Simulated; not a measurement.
Tl2+, configuration [Xe] 4f14 5d10 6s1.

Calculated with a radial shooting solver on a logarithmic mesh with Libxc functionals: Dirac Kohn-Sham, LDA (Slater exchange, Perdew-Wang correlation), spin-unpolarised, spherical densities, finite nucleus; Fermi nuclear charge, rms radius 5.4759 fm.

Energy parts (Ry):
| part | energy |
|---|---|
| total | -40543.0904 |
| kinetic | 46924.2699 |
| electron-nucleus | -102323.1170 |
| Hartree | 15596.2328 |
| exchange-correlation | -740.4760 |

Orbitals (lengths in bohr, moments of r in powers of bohr; <r^-3> diverges for s and p1/2; r(max) is where P^2 peaks):
orbital  occ.  eigenvalue (Ry)  <r^-3>   r(max)  small-component weight
1s1/2       2        -6275.576       -  0.01004                9.50e-02
2s1/2       2        -1117.709       -  0.05841                2.19e-02
2p1/2       2        -1073.713       -  0.04280                2.20e-02
2p3/2       4        -922.0687   22380  0.05040                1.94e-02
3s1/2       2        -267.7439       -   0.1644                7.34e-03
3p1/2       2        -247.7526       -   0.1531                7.29e-03
3p3/2       4        -214.0480    5255   0.1685                6.54e-03
3d3/2       4        -180.7692   921.6   0.1309                6.44e-03
3d5/2       6        -173.5643   756.3   0.1351                6.23e-03
4s1/2       2        -60.72487       -   0.3696                2.52e-03
4p1/2       2        -52.09534       -   0.3672                2.43e-03
4p3/2       4        -43.88214    1284   0.3987                2.13e-03
4d3/2       4        -29.72638   203.6   0.3903                1.93e-03
4d5/2       6        -28.19361   163.2   0.3999                1.86e-03
5s1/2       2        -10.94123       -   0.8082                6.66e-04
4f5/2       6         -9.89772   35.26   0.3552                1.49e-03
4f7/2       8         -9.55936   33.43   0.3597                1.46e-03
5p1/2       2         -8.02949       -   0.8489                5.80e-04
5p3/2       4         -6.52693   230.8   0.9277                4.87e-04
5d3/2       4         -2.55679   22.87    1.095                2.95e-04
5d5/2       6         -2.38993   17.71    1.130                2.75e-04
6s1/2       1         -1.89613       -    1.997                1.04e-04

The highest occupied level is 6s1/2 at -25.798 eV. The density falls to 0.001 e/bohr^3 at r = 3.60 bohr. The electron density at the nucleus is 2.512e+06 e/bohr^3. For comparison, the ionisation energy in NIST's Atomic Spectra Database is 29.852 eV (measured). In exact Kohn-Sham theory the highest level is minus the ionisation energy, but local and semilocal functionals leave it too shallow, through self-interaction and a potential that decays too fast; potentials with the right tail come closer. Summed over all electrons, <r^2> = 44.15 bohr^2, which gives a Langevin (diamagnetic) susceptibility term of -35 x 10^-6 cm^3/mol.

Beside tabulated values, note that spin-unpolarised runs miss the spin-polarisation part of the exchange energy of open shells.

Time and hardware: the run behind this needed 0.15 s of wall time on one thread (processor not recorded).
